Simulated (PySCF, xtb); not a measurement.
Al(H)3(AsH3) (AlAsH6), SMILES [AlH3].[AsH3] (of its parts, which are bonded in the computed structure), neutral, multiplicity 1.

GFN2-xTB run with xtb 6.7.1 at its own geometry gives an orbital gap of 4.67 eV and a dipole moment of 2.25 D.

The structure is a stationary point at PBE0-D3(BJ)/def2-TZVP.

What does ωB97X/def2-TZVPD in PySCF give? (Estimate from the structure and the level; the computed values follow.)

gap 11.50 eV (levels -10.33 and 1.16 eV), dipole 3.90 D.
